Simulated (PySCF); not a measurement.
Molfile (atoms numbered from 1):
```
C7H14GeO
     RDKit          3D

 23 23  0  0  0  0  0  0  0  0999 V2000
   -3.4668   -0.4640   -0.1467 C   0  0  0  0  0  0  0  0  0  0  0  0
   -2.4264    0.6422   -0.0941 C   0  0  0  0  0  0  0  0  0  0  0  0
   -1.0849    0.1864    0.4795 C   0  0  2  0  0  0  0  0  0  0  0  0
   -0.0739    1.2956    0.6019 C   0  0  0  0  0  0  0  0  0  0  0  0
    1.1852    1.1581    0.1596 C   0  0  0  0  0  0  0  0  0  0  0  0
    1.6312   -0.1441   -0.4624 C   0  0  1  0  0  0  0  0  0  0  0  0
    2.5103   -0.8926    0.3501 O   0  0  0  0  0  0  0  0  0  0  0  0
    3.8044   -0.3782    0.4284 C   0  0  0  0  0  0  0  0  0  0  0  0
   -0.0841   -1.1242   -0.6131 Ge  0  0  0  0  0  4  0  0  0  0  0  0
   -4.4332   -0.0940   -0.5210 H   0  0  0  0  0  0  0  0  0  0  0  0
   -3.6375   -0.8980    0.8517 H   0  0  0  0  0  0  0  0  0  0  0  0
   -3.1480   -1.2840   -0.8111 H   0  0  0  0  0  0  0  0  0  0  0  0
   -2.2685    1.0555   -1.1059 H   0  0  0  0  0  0  0  0  0  0  0  0
   -2.8125    1.4811    0.5140 H   0  0  0  0  0  0  0  0  0  0  0  0
   -1.2633   -0.2429    1.4838 H   0  0  0  0  0  0  0  0  0  0  0  0
   -0.3953    2.2386    1.0642 H   0  0  0  0  0  0  0  0  0  0  0  0
    1.8983    1.9839    0.2649 H   0  0  0  0  0  0  0  0  0  0  0  0
    2.1036    0.0416   -1.4490 H   0  0  0  0  0  0  0  0  0  0  0  0
    4.4113   -1.0868    1.0100 H   0  0  0  0  0  0  0  0  0  0  0  0
    4.2625   -0.2657   -0.5752 H   0  0  0  0  0  0  0  0  0  0  0  0
    3.8461    0.6058    0.9334 H   0  0  0  0  0  0  0  0  0  0  0  0
   -0.6169   -1.1425   -2.0612 H   0  0  0  0  0  0  0  0  0  0  0  0
   -0.0170   -2.5534   -0.0552 H   0  0  0  0  0  0  0  0  0  0  0  0
  1  2  1  0
  2  3  1  0
  3  4  1  0
  4  5  2  0
  5  6  1  0
  6  7  1  0
  7  8  1  0
  6  9  1  0
  9  3  1  0
  1 10  1  0
  1 11  1  0
  1 12  1  0
  2 13  1  0
  2 14  1  0
  3 15  1  1
  4 16  1  0
  5 17  1  0
  6 18  1  6
  8 19  1  0
  8 20  1  0
  8 21  1  0
  9 22  1  0
  9 23  1  0
M  END
```

Geometry: PBE0-D3(BJ)/def2-SVP; GIAO absolute shieldings from PySCF 2.14, gas phase, non-relativistic, averaged over equivalent atoms.

At PBE0/pcSseg-1 (247 basis functions, 110 s wall time on 1 thread of an Arm Neoverse N1, shared host):
```json
{"atoms": "C4", "σ (ppm)": "31.4"}
{"atoms": "C5", "σ (ppm)": "46.7"}
{"atoms": "C6", "σ (ppm)": "107.2"}
{"atoms": "C8", "σ (ppm)": "125.9"}
{"atoms": "C3", "σ (ppm)": "148.7"}
{"atoms": "C2", "σ (ppm)": "154.8"}
{"atoms": "C1", "σ (ppm)": "166.7"}
{"atoms": "O7", "σ (ppm)": "298.4"}
{"atoms": "Ge9", "σ (ppm)": "1438.0"}
{"atoms": "H17", "σ (ppm)": "24.75"}
{"atoms": "H16", "σ (ppm)": "25.09"}
{"atoms": "H23", "σ (ppm)": "26.91"}
{"atoms": "H22", "σ (ppm)": "27.29"}
{"atoms": "H18", "σ (ppm)": "27.35"}
{"atoms": "H19/H20/H21", "σ (ppm)": "28.01"}
{"atoms": "H15", "σ (ppm)": "29.14"}
{"atoms": "H14", "σ (ppm)": "29.50"}
{"atoms": "H10/H11/H12", "σ (ppm)": "30.28"}
{"atoms": "H13", "σ (ppm)": "30.31"}
```

Question: What do these become at KT2/pcSseg-1?

Answer: 
| atoms | σ at KT2/pcSseg-1 | change |
| --- | --- | --- |
| C4 | 40.8 | +9.4 |
| C5 | 54.8 | +8.1 |
| C6 | 103.0 | -4.2 |
| C8 | 123.9 | -2.0 |
| C3 | 144.2 | -4.5 |
| C2 | 151.4 | -3.4 |
| C1 | 164.6 | -2.1 |
| O7 | 278.7 | -19.7 |
| Ge9 | 1456.7 | +18.7 |
| H17 | 24.67 | -0.08 |
| H16 | 25.12 | +0.03 |
| H23 | 26.82 | -0.09 |
| H22 | 27.19 | -0.10 |
| H18 | 26.92 | -0.43 |
| H19/H20/H21 | 27.82 | -0.19 |
| H15 | 28.79 | -0.35 |
| H14 | 29.27 | -0.23 |
| H10/H11/H12 | 30.14 | -0.14 |
| H13 | 30.17 | -0.14 |

The largest change is at O7 (ether oxygen). Cost: 247 basis functions, 2.2 min wall time on 1 thread of an Arm Neoverse N1, shared host. The order of the carbon signals is the same at both levels.

Relativistic effects, spin–orbit coupling among them, are left out; they matter for Ge and for the light atoms bonded to it.
